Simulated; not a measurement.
Species: N4+. Configuration: [He] 2s1. All-electron calculation, Dirac Kohn-Sham, PBE, spin-unpolarised, spherical densities, finite nucleus; Fermi nuclear charge, rms radius 2.5582 fm. Program: a radial shooting solver on a logarithmic mesh with Libxc functionals.

Unscreened Slater integrals over Kohn-Sham orbitals (hartree). Large and small components are both included.

integral           value
F0(2s1/2,2s1/2)  0.85725
F0(2s1/2,1s1/2)   1.1997
G0(2s1/2,1s1/2)  0.10820
F0(1s1/2,1s1/2)   4.1274

Cost: the run behind this took 0.02 s of wall time on one thread (processor not recorded).
